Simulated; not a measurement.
Reactions of CH₈OSi₂ (`C[SiH2]O[SiH3]`).

Program: an electronic-structure code. Geometries: PBE0-D4/def2-TZVP. ΔE: electronic, gas phase. CCSD(T)/CBS is the MP2 limit (def2-TZVPP, def2-QZVPP) plus CCSD(T) − MP2 in def2-TZVPP, frozen cores. This one scheme is used for every species. DFT in def2-TZVPP. For Se outer-core shells are correlated without core-valence functions, which leaves a few kJ/mol of doubt a bond. Scalar relativity is left out up to krypton. One conformer a species, not always the lowest.

```
                                                                                   reaction  r2SCAN-D4 (kJ/mol)  HF/CBS(def2) (kJ/mol)  PBE0-D4 (kJ/mol)  B2PLYP (kJ/mol)  CCSD(T)/CBS(def2) (kJ/mol)
                                  `C[SiH2]O[SiH3]` + `CC(C)N` → `CNC(C)C` + `[SiH3]O[SiH3]`                  86                     77                83               82                          83
                                  `C[SiH2]O[SiH3]` + `NB(O)F` → `C[SiH2]OB(N)F` + `O[SiH3]`                   6                     10                 7                7                           7
                  `C[SiH2]O[SiH3]` + `C=C[Se][SiH2]O` → `O[SiH2][Se][SiH3]` + `C=CO[SiH2]C`                  54                     72                47               66                          64
`C[SiH2]O[SiH3]` + `F[CH]([AlH2])[SiH2][SiH3]` → `C[SiH]([AlH2])O[SiH3]` + `FC[SiH2][SiH3]`                   8                      2                -1                7                           7
                                         `C[SiH2]O[SiH3]` + CH₃OH → `CO[SiH2]O[SiH3]` + CH₄                -114                   -124              -106             -117                        -114
                                                       `C[SiH2]O[SiH3]` → `C[SiH](O)[SiH3]`                 106                    145                94              118                         113
                                            `C[SiH2]O[SiH3]` + H–F → `F[SiH2]O[SiH3]` + CH₄                -157                   -178              -145             -162                        -153
                                                        `C[SiH2]O[SiH3]` → `CO[SiH2][SiH3]`                 206                    227               194              213                         213
                                            `C[SiH2]O[SiH3]` + NH₃ → `C[SiH2]N` + `O[SiH3]`                  67                     77                63               67                          68
                                `C[SiH2]O[SiH3]` + `CCOCCCl` → `C[SiH2]O[SiH2]Cl` + `CCOCC`                -176                   -171              -173             -171                        -173
```

Largest T1 diagnostic: 0.013, for `F[CH]([AlH2])[SiH2][SiH3]`.

Wall times of runs on species here (2 to 16 atoms): PBE0-D4/def2-TZVPP single point (25 runs), 0.15 to 23 s each on 2 to 4 threads, plus one NVIDIA H100 GPU for 3 of the runs; CCSD(T)/def2-QZVPP single point (5 runs), 0.75 to 87 s each on 2 threads, plus one NVIDIA H100 GPU for one of the runs; PBE0-D4/def2-TZVP relaxation (24 runs), 0.76 s to 3.2 min each on 2 to 4 threads, plus one NVIDIA H100 GPU for 3 of the runs; PBE0-D4/def2-TZVP vibrational analysis (18 runs), 1.2 s to 6.1 min each on 2 to 4 threads, plus one NVIDIA H100 GPU for one of the runs. They ran on various AMD EPYC, Arm Neoverse and Intel Xeon processors (where recorded). Some hosts and some GPUs were shared, so the times are rough. The program was a development build.
